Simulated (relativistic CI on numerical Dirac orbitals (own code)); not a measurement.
Level scheme of Lv16+

Method of calculation: Dirac-Coulomb-Breit CI, KLI orbitals optimised for each configuration, QED by a radiative potential, unscaled Slater integrals (own radial code, finite nucleus).

Configuration list (outside the closed core [Xe] 4f14 5d10): 5f¹⁴6s²6p⁶, 5f¹⁴6s²6p⁵6d, 5f¹⁴6s²6p⁵6f, 5f¹⁴6s6p⁶6d, 5f¹³6s²6p⁶5g, 5f¹⁴6s²6p⁵7s, 5f¹³6s²6p⁶6d, 5f¹⁴6s²6p⁵6g, 5f¹⁴6s6p⁶6f, 5f¹³6s²6p⁶7s, 5f¹⁴6s²6p⁵7p. Double excitations out of closed p, d and f shells are left out; levels of such configurations are missing from the list, as are those of other unlisted configurations, and high levels can miss mixing partners.

```
No.  Configuration  Term  J   E (eV)    %  Landé g         jj configuration (%)
  1     5f¹⁴6s²6p⁶    ¹S  0    0.000  100                          closed (100)
  2   5f¹⁴6s²6p⁵6d   ³P°  0   59.858  100                   6p3/2^3 6d3/2 (100)
  3   5f¹⁴6s²6p⁵6d   ³P°  1   61.865   72    1.225           6p3/2^3 6d3/2 (93)
  4   5f¹⁴6s²6p⁵6d   ³F°  3   63.211   56    1.073          6p3/2^3 6d3/2 (100)
  5   5f¹⁴6s²6p⁵6d   ³D°  2   63.749   55    1.091           6p3/2^3 6d3/2 (99)
  6   5f¹⁴6s²6p⁵6d   ³F°  4   70.121  100    1.249          6p3/2^3 6d5/2 (100)
  7   5f¹⁴6s²6p⁵6d   ¹D°  2   71.130   50    1.191           6p3/2^3 6d5/2 (99)
  8   5f¹⁴6s²6p⁵6d   ³D°  3   73.338   69    1.230          6p3/2^3 6d5/2 (100)
  9   5f¹⁴6s²6p⁵6d   ¹P°  1   78.955   57    0.937           6p3/2^3 6d5/2 (91)
 10   5f¹⁴6s²6p⁵7s   ³P°  2  102.224  100    1.499             6p3/2^3 7s (100)
 11   5f¹⁴6s²6p⁵7s   ¹P°  1  103.780   65    1.167              6p3/2^3 7s (99)
 12   5f¹³6s²6p⁶6d   ³P°  2  121.151   68    1.370           5f7/2^7 6d3/2 (98)
 13   5f¹³6s²6p⁶6d   ³H°  5  122.274   51    1.032          5f7/2^7 6d3/2 (100)
 14   5f¹⁴6s²6p⁵7p    ³P  1  122.561   49    1.525          6p3/2^3 7p1/2 (100)
 15   5f¹⁴6s²6p⁵7p    ³D  2  122.926   50    1.163          6p3/2^3 7p1/2 (100)
 16   5f¹³6s²6p⁶6d   ³F°  3  123.286   43    1.155          5f7/2^7 6d3/2 (100)
 17   5f¹³6s²6p⁶6d   ³G°  4  123.832   44    1.073           5f7/2^7 6d3/2 (99)
 18   5f¹³6s²6p⁶6d   ³P°  1  130.019   63    1.127   5f5/2^5 5f7/2^8 6d3/2 (51)
 19   5f¹³6s²6p⁶6d   ³H°  6  130.513  100    1.165          5f7/2^7 6d5/2 (100)
 20   5f¹³6s²6p⁶6d   ³H°  4  130.611   86    0.847   5f5/2^5 5f7/2^8 6d3/2 (95)
 21   5f¹³6s²6p⁶6d   ³F°  2  130.740   40    1.020           5f7/2^7 6d5/2 (70)
 22   5f¹³6s²6p⁶6d   ¹D°  2  131.347   75    0.924   5f5/2^5 5f7/2^8 6d3/2 (69)
 23   5f¹³6s²6p⁶6d   ³D°  3  132.131   50    1.111           5f7/2^7 6d5/2 (85)
 24   5f¹³6s²6p⁶6d   ³F°  4  132.282   56    1.139           5f7/2^7 6d5/2 (95)
 25   5f¹³6s²6p⁶6d   ³G°  5  132.557   83    1.164           5f7/2^7 6d5/2 (99)
 26   5f¹³6s²6p⁶6d   ¹F°  3  132.821   52    0.883   5f5/2^5 5f7/2^8 6d3/2 (86)
 27   5f¹³6s²6p⁶6d   ¹P°  1  133.808   87    0.966           5f7/2^7 6d5/2 (47)
 28   5f¹⁴6s²6p⁵6d   ³F°  2  137.190   65    0.813     6p1/2 6p3/2^4 6d3/2 (87)
 29   5f¹³6s²6p⁶6d   ³P°  0  137.521  100           5f5/2^5 5f7/2^8 6d5/2 (100)
 30   5f¹³6s²6p⁶6d   ³D°  1  138.623   55    0.863   5f5/2^5 5f7/2^8 6d5/2 (85)
 31   5f¹³6s²6p⁶6d   ³H°  5  139.541   49    1.031  5f5/2^5 5f7/2^8 6d5/2 (100)
 32   5f¹³6s²6p⁶6d   ³D°  2  140.190   43    0.968   5f5/2^5 5f7/2^8 6d5/2 (89)
 33   5f¹³6s²6p⁶6d   ³F°  3  140.645   46    1.010   5f5/2^5 5f7/2^8 6d5/2 (97)
 34   5f¹³6s²6p⁶6d   ³G°  4  141.127   53    1.032  5f5/2^5 5f7/2^8 6d5/2 (100)
 35   5f¹⁴6s²6p⁵6f    ³D  1  142.172   99    0.502           6p3/2^3 6f5/2 (99)
 36   5f¹⁴6s²6p⁵6d   ³D°  1  142.469   35    0.871     6p1/2 6p3/2^4 6d3/2 (78)
 37   5f¹⁴6s²6p⁵6f    ³D  2  143.714   73    1.039           6p3/2^3 6f5/2 (75)
 38   5f¹⁴6s²6p⁵6f    ³G  4  144.293   55    1.037          6p3/2^3 6f5/2 (100)
 39   5f¹⁴6s²6p⁵6f    ³G  5  145.131  100    1.199          6p3/2^3 6f7/2 (100)
 40   5f¹⁴6s²6p⁵6f    ³F  3  145.194   61    1.091           6p3/2^3 6f5/2 (79)
 41   5f¹⁴6s²6p⁵6f    ¹F  3  146.004   61    1.058           6p3/2^3 6f7/2 (76)
 42   5f¹⁴6s²6p⁵6d   ³P°  2  146.105   44    1.276     6p1/2 6p3/2^4 6d5/2 (98)
 43   5f¹⁴6s²6p⁵6d   ³F°  3  146.797   41    1.110     6p1/2 6p3/2^4 6d5/2 (97)
 44   5f¹⁴6s²6p⁵6f    ³F  4  147.209   70    1.177          6p3/2^3 6f7/2 (100)
 45   5f¹⁴6s²6p⁵6f    ¹D  2  147.854   61    0.931           6p3/2^3 6f7/2 (71)
 46   5f¹⁴6s²6p⁵7p    ¹P  1  148.506   56    1.312          6p3/2^3 7p3/2 (100)
 47   5f¹⁴6s²6p⁵7p    ³D  3  148.595   96    1.325           6p3/2^3 7p3/2 (96)
 48   5f¹⁴6s²6p⁵7p    ³P  2  149.848   64    1.313           6p3/2^3 7p3/2 (94)
 49   5f¹⁴6s²6p⁵7p    ¹S  0  151.805   63                   6p3/2^3 7p3/2 (100)
 50   5f¹³6s²6p⁶7s   ³F°  4  163.423  100    1.248             5f7/2^7 7s (100)
 51   5f¹³6s²6p⁶7s   ¹F°  3  163.647   55    1.035             5f7/2^7 7s (100)
 52   5f¹³6s²6p⁶7s   ³F°  2  172.024  100    0.663     5f5/2^5 5f7/2^8 7s (100)
 53   5f¹³6s²6p⁶7s   ³F°  3  172.203   55    1.043     5f5/2^5 5f7/2^8 7s (100)
 54   5f¹⁴6s²6p⁵7s   ³P°  0  177.665  100                6p1/2 6p3/2^4 7s (100)
 55   5f¹⁴6s²6p⁵7s   ³P°  1  178.027   66    1.329       6p1/2 6p3/2^4 7s (100)
 56    5f¹⁴6s6p⁶6d    ³D  1  190.043   97    0.502                6s 6d3/2 (97)
 57    5f¹⁴6s6p⁶6d    ³D  2  190.769   71    1.115                6s 6d3/2 (97)
 58   5f¹³6s²6p⁶5g   ³P°  0  195.797  100                   5f7/2^7 5g7/2 (100)
 59   5f¹³6s²6p⁶5g   ³P°  1  196.768   87    1.370           5f7/2^7 5g7/2 (83)
 60    5f¹⁴6s6p⁶6d    ³D  3  197.903   97    1.325                6s 6d5/2 (97)
 61   5f¹⁴6s²6p⁵7p    ³D  1  198.258   72    0.659     6p1/2 6p3/2^4 7p1/2 (98)
 62   5f¹³6s²6p⁶5g   ³P°  2  198.295   59    1.341           5f7/2^7 5g9/2 (60)
 63   5f¹³6s²6p⁶5g   ³K°  8  199.440  100    1.123          5f7/2^7 5g9/2 (100)
 64   5f¹³6s²6p⁶5g   ³K°  7  199.631   57    1.009           5f7/2^7 5g7/2 (98)
 65    5f¹⁴6s6p⁶6d    ¹D  2  200.394   73    1.045                6s 6d5/2 (98)
 66   5f¹³6s²6p⁶5g   ³F°  2  200.429   42    0.891           5f7/2^7 5g7/2 (65)
 67   5f¹⁴6s²6p⁵7p    ³P  0  200.563   63             6p1/2 6p3/2^4 7p1/2 (100)
 68   5f¹³6s²6p⁶5g   ³F°  3  200.664   49    1.175           5f7/2^7 5g7/2 (71)
 69   5f¹³6s²6p⁶5g   ³F°  4  201.615   70    1.184           5f7/2^7 5g9/2 (62)
 70   5f¹³6s²6p⁶5g   ³I°  6  202.388   44    1.002           5f7/2^7 5g7/2 (96)
```

Energies count from the lowest computed level; ° marks odd parity. Filled j subshells are mostly left out of the jj labels.

The mean weight of the leading LS term, summed over parents, in these 70 levels is 68 %, and that of the leading jj configuration (from the same eigenvectors) 92 %, so jj coupling describes them better and the LS labels are nominal.

At this charge energies of transitions that change n are usually good to better than 1 %, and those within a shell (Δn = 0) to a few per cent.

LS names give the leading component of a level, which can be under half, so a name can repeat, a term be missing and a line seem to break the LS rules.

The run behind this needed 3.5 s of wall time on one thread of AMD EPYC 7R43 (Zen 3). The host was shared, so the time is rough.
